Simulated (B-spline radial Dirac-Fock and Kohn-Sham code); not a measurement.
The computed values come from a radial finite-basis atomic code: Dirac-Fock densities.

Question: This computed X-ray form factor belongs to an atom or ion in its tabulated ground configuration. Which?

| sin θ/λ (Å⁻¹) | f₀ |
| --- | --- |
| 0.25 | 37.581 |
| 0.6 | 35.692 |
| 0.7 | 34.920 |
| 0.8 | 34.066 |
| 1.1 | 31.152 |
| 1.6 | 25.921 |
| 2 | 22.130 |
| 2.5 | 18.354 |
| 5 | 8.827 |

Answer: Mt⁷¹⁺, with 38 electrons in [Kr] 4d2. f₀ tends to the number of electrons as s goes to zero, which the first rows give only roughly, and the rate of fall reflects the nuclear charge, 109.

Question: This computed X-ray form factor belongs to an atom or ion in its tabulated ground configuration. Which?

```
sin θ/λ (Å⁻¹)      f₀
         0.03  40.991
         0.05  40.975
         0.07  40.952
         0.12  40.858
         0.33  39.948
         0.42  39.319
         0.71  36.493
         1.18  30.430
         4.27   9.945
```

Answer: Lr⁶²⁺, with 41 electrons in [Kr] 4d5. f₀ tends to the number of electrons as s goes to zero, which the first rows give only roughly, and the rate of fall reflects the nuclear charge, 103.

Question: This computed X-ray form factor belongs to an atom or ion in its tabulated ground configuration. Which?

```
sin θ/λ (Å⁻¹)      f₀
          0.1  17.979
         0.15  17.952
         0.19  17.923
         0.24  17.877
         0.37  17.710
         0.88  16.455
         1.36  14.647
         1.69  13.250
         2.11  11.494
```

Answer: Tl⁶³⁺, with 18 electrons in [Ne] 3s2 3p6. f₀ tends to the number of electrons as s goes to zero, which the first rows give only roughly, and the rate of fall reflects the nuclear charge, 81.

Question: This computed X-ray form factor belongs to an atom or ion in its tabulated ground configuration. Which?

```csv
sin θ/λ (Å⁻¹),f₀
0.1,28.974
0.2,28.895
0.3,28.765
0.6,28.077
0.7,27.755
1.6,23.353
2,20.932
4,10.706
5,7.910
```

Answer: Sg⁷⁷⁺, with 29 electrons in [Ar] 3d10 4s1. f₀ tends to the number of electrons as s goes to zero, which the first rows give only roughly, and the rate of fall reflects the nuclear charge, 106.
